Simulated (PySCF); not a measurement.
[V(NCS)6]3-: what the settings change

[V(NCS)6]3- holds V(III), d2, at total charge -3. The structure is a PBE0-D3(BJ)/def2-SVP, IEF-PCM water geometry optimised for multiplicity 3; coordination octahedral, point group C1, metal–donor distances 2.02–2.06 Å.

```
19

V     0.000    0.000    0.000
N     0.003    2.021    0.000
C     0.029    3.201    0.015
S     0.063    4.818    0.033
N     0.002   -2.020    0.001
C     0.004   -3.201    0.009
S     0.008   -4.818    0.019
N     0.001   -0.003    2.056
C     0.021   -0.038    3.233
S     0.047   -0.085    4.858
N     0.002   -0.002   -2.056
C     0.024    0.003   -3.234
S     0.052    0.008   -4.860
N     2.021    0.001   -0.003
C     3.201    0.015   -0.016
S     4.818    0.034   -0.033
N    -2.021    0.000   -0.001
C    -3.202   -0.008   -0.005
S    -4.818   -0.019   -0.011
```

Method (PySCF 2.14, density fitting): CASSCF(2,5) with orbitals averaged over all microstates of the shell, strongly contracted NEVPT2 on the averaged canonical orbitals; basis x2c-TZVPall on the metal, x2c-SVPall elsewhere; spin-free X2C; IEF-PCM water; spin-orbit coupling by state interaction with the mean-field operator over all roots.

Base run: NEVPT2 ground state 3T1g-like, next 3T1g-like at 191, then 1T2g-like at 11099 cm⁻¹, 10Dq(CASSCF) 18318, B(CASSCF) 940, ζ 191 cm⁻¹, μeff(300 K) 2.71 μB.

(1) What happens with orbitals averaged over the highest spin alone?

3T1g-like (191 cm⁻¹) lies within 300 cm⁻¹ of 3T1g-like at NEVPT2 level, inside the method's error: they are parts of one split term, whose order is undecided, and g values and low-temperature moments can hang on it. NEVPT2 lifts 3T2g-like from 15918 to 18812 cm⁻¹; on the d shell alone it tends to overshoot states that fill the eg-type orbitals. NEVPT2 on the d shell alone tends to put d–d bands too high for such charged or covalently bound ions.

Answers

(1) NEVPT2 ground state 3T1g-like, next 3T1g-like at 193, then 1T2g-like at 11176 cm⁻¹, 10Dq(CASSCF) 18301, B(CASSCF) 952, ζ 194 cm⁻¹, μeff(300 K) 2.70 μB.

Two timed runs behind this (inputs of 19 atoms) needed 2.6 min of wall time each, on one thread of Arm Neoverse V1. The hosts were shared with other jobs.
